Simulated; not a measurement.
Th+, 89 electrons, occupied as [Rn] 6d1 7s2.

Method: scalar-relativistic Kohn-Sham, exchange-only r2SCAN, spin-polarised, spherical densities, finite nucleus; open shells are filled with parallel spins first (spin-orbit coupling, left out, can overturn this in heavy ions); meta-GGA in the generalised Kohn-Sham scheme; Fermi nuclear charge, rms radius 5.7848 fm; computed with a radial shooting solver on a logarithmic mesh with Libxc functionals.

Energy parts (Ry):
part                    energy
total              -52861.6420
kinetic             61565.7097
electron-nucleus  -133220.2377
Hartree             19688.6850
exchange             -895.7990

Orbitals (lengths in bohr, moments of r in powers of bohr; <r^-3> diverges for s and p1/2; r(max) is where P^2 peaks; r(90%) holds 90 % of the orbital's charge):
[
 {"orbital": "1s down", "occ.": "1", "eigenvalue (Ry)": "-8088.164", "r(max)": "0.008451", "r(90%)": "0.0261", "<r^2>": "0.0002786", "<r^-3>": "-"},
 {"orbital": "1s up", "occ.": "1", "eigenvalue (Ry)": "-8088.163", "r(max)": "0.008451", "r(90%)": "0.0261", "<r^2>": "0.0002786", "<r^-3>": "-"},
 {"orbital": "2s up", "occ.": "1", "eigenvalue (Ry)": "-1502.985", "r(max)": "0.04994", "r(90%)": "0.0924", "<r^2>": "0.004173", "<r^-3>": "-"},
 {"orbital": "2s down", "occ.": "1", "eigenvalue (Ry)": "-1502.983", "r(max)": "0.04994", "r(90%)": "0.0924", "<r^2>": "0.004173", "<r^-3>": "-"},
 {"orbital": "2p up", "occ.": "3", "eigenvalue (Ry)": "-1258.427", "r(max)": "0.04243", "r(90%)": "0.0897", "<r^2>": "0.003690", "<r^-3>": "43300"},
 {"orbital": "2p down", "occ.": "3", "eigenvalue (Ry)": "-1258.425", "r(max)": "0.04243", "r(90%)": "0.0897", "<r^2>": "0.003690", "<r^-3>": "43300"},
 {"orbital": "3s up", "occ.": "1", "eigenvalue (Ry)": "-378.1749", "r(max)": "0.1411", "r(90%)": "0.224", "<r^2>": "0.02669", "<r^-3>": "-"},
 {"orbital": "3s down", "occ.": "1", "eigenvalue (Ry)": "-378.1746", "r(max)": "0.1411", "r(90%)": "0.224", "<r^2>": "0.02669", "<r^-3>": "-"},
 {"orbital": "3p up", "occ.": "3", "eigenvalue (Ry)": "-309.6153", "r(max)": "0.1433", "r(90%)": "0.234", "<r^2>": "0.02841", "<r^-3>": "10440"},
 {"orbital": "3p down", "occ.": "3", "eigenvalue (Ry)": "-309.6149", "r(max)": "0.1433", "r(90%)": "0.234", "<r^2>": "0.02841", "<r^-3>": "10440"},
 {"orbital": "3d up", "occ.": "5", "eigenvalue (Ry)": "-247.7929", "r(max)": "0.1172", "r(90%)": "0.220", "<r^2>": "0.02365", "<r^-3>": "1179"},
 {"orbital": "3d down", "occ.": "5", "eigenvalue (Ry)": "-247.7918", "r(max)": "0.1172", "r(90%)": "0.220", "<r^2>": "0.02365", "<r^-3>": "1179"},
 {"orbital": "4s up", "occ.": "1", "eigenvalue (Ry)": "-96.12791", "r(max)": "0.3149", "r(90%)": "0.474", "<r^2>": "0.1240", "<r^-3>": "-"},
 {"orbital": "4s down", "occ.": "1", "eigenvalue (Ry)": "-96.12679", "r(max)": "0.3149", "r(90%)": "0.474", "<r^2>": "0.1240", "<r^-3>": "-"},
 {"orbital": "4p up", "occ.": "3", "eigenvalue (Ry)": "-73.61248", "r(max)": "0.3353", "r(90%)": "0.514", "<r^2>": "0.1439", "<r^-3>": "2708"},
 {"orbital": "4p down", "occ.": "3", "eigenvalue (Ry)": "-73.61161", "r(max)": "0.3353", "r(90%)": "0.514", "<r^2>": "0.1439", "<r^-3>": "2708"},
 {"orbital": "4d up", "occ.": "5", "eigenvalue (Ry)": "-50.07742", "r(max)": "0.3389", "r(90%)": "0.548", "<r^2>": "0.1580", "<r^-3>": "277.7"},
 {"orbital": "4d down", "occ.": "5", "eigenvalue (Ry)": "-50.07623", "r(max)": "0.3389", "r(90%)": "0.548", "<r^2>": "0.1580", "<r^-3>": "277.7"},
 {"orbital": "4f up", "occ.": "7", "eigenvalue (Ry)": "-24.92060", "r(max)": "0.2970", "r(90%)": "0.576", "<r^2>": "0.1612", "<r^-3>": "61.04"},
 {"orbital": "4f down", "occ.": "7", "eigenvalue (Ry)": "-24.91912", "r(max)": "0.2970", "r(90%)": "0.576", "<r^2>": "0.1612", "<r^-3>": "61.04"},
 {"orbital": "5s up", "occ.": "1", "eigenvalue (Ry)": "-21.64385", "r(max)": "0.6612", "r(90%)": "0.988", "<r^2>": "0.5469", "<r^-3>": "-"},
 {"orbital": "5s down", "occ.": "1", "eigenvalue (Ry)": "-21.63848", "r(max)": "0.6612", "r(90%)": "0.988", "<r^2>": "0.5470", "<r^-3>": "-"},
 {"orbital": "5p up", "occ.": "3", "eigenvalue (Ry)": "-14.79792", "r(max)": "0.7327", "r(90%)": "1.12", "<r^2>": "0.6922", "<r^-3>": "612.2"},
 {"orbital": "5p down", "occ.": "3", "eigenvalue (Ry)": "-14.79306", "r(max)": "0.7327", "r(90%)": "1.12", "<r^2>": "0.6925", "<r^-3>": "612.0"},
 {"orbital": "5d up", "occ.": "5", "eigenvalue (Ry)": "-7.29955", "r(max)": "0.8330", "r(90%)": "1.35", "<r^2>": "0.9809", "<r^-3>": "50.93"},
 {"orbital": "5d down", "occ.": "5", "eigenvalue (Ry)": "-7.29572", "r(max)": "0.8331", "r(90%)": "1.35", "<r^2>": "0.9807", "<r^-3>": "50.91"},
 {"orbital": "6s up", "occ.": "1", "eigenvalue (Ry)": "-3.93963", "r(max)": "1.423", "r(90%)": "2.20", "<r^2>": "2.683", "<r^-3>": "-"},
 {"orbital": "6s down", "occ.": "1", "eigenvalue (Ry)": "-3.92313", "r(max)": "1.419", "r(90%)": "2.19", "<r^2>": "2.652", "<r^-3>": "-"},
 {"orbital": "6p up", "occ.": "3", "eigenvalue (Ry)": "-2.26348", "r(max)": "1.680", "r(90%)": "2.69", "<r^2>": "3.953", "<r^-3>": "101.9"},
 {"orbital": "6p down", "occ.": "3", "eigenvalue (Ry)": "-2.21898", "r(max)": "1.670", "r(90%)": "2.66", "<r^2>": "3.879", "<r^-3>": "105.1"},
 {"orbital": "7s up", "occ.": "1", "eigenvalue (Ry)": "-0.70500", "r(max)": "3.424", "r(90%)": "5.40", "<r^2>": "16.00", "<r^-3>": "-"},
 {"orbital": "7s down", "occ.": "1", "eigenvalue (Ry)": "-0.65534", "r(max)": "3.508", "r(90%)": "5.62", "<r^2>": "17.22", "<r^-3>": "-"},
 {"orbital": "6d up", "occ.": "1", "eigenvalue (Ry)": "-0.65116", "r(max)": "2.351", "r(90%)": "4.34", "<r^2>": "9.503", "<r^-3>": "4.816"},
 {"orbital": "6d down", "occ.": "0", "eigenvalue (Ry)": "-0.57695", "r(max)": "2.328", "r(90%)": "4.49", "<r^2>": "9.983", "<r^-3>": "4.798"}
]

The highest occupied level is 6d up at -8.859 eV. The spin density at the nucleus is 4.97 e/bohr^3 (1s 0.15, 2s -0.59, 3s 0.02, 4s 0.74, 5s -0.33, 6s -16.42, 7s 21.40). Spin moment in Bohr magnetons: 1.

The calculation behind this took 0.45 s of wall time on one thread of Intel Xeon Platinum 8259CL. The host was shared, so the time is rough.
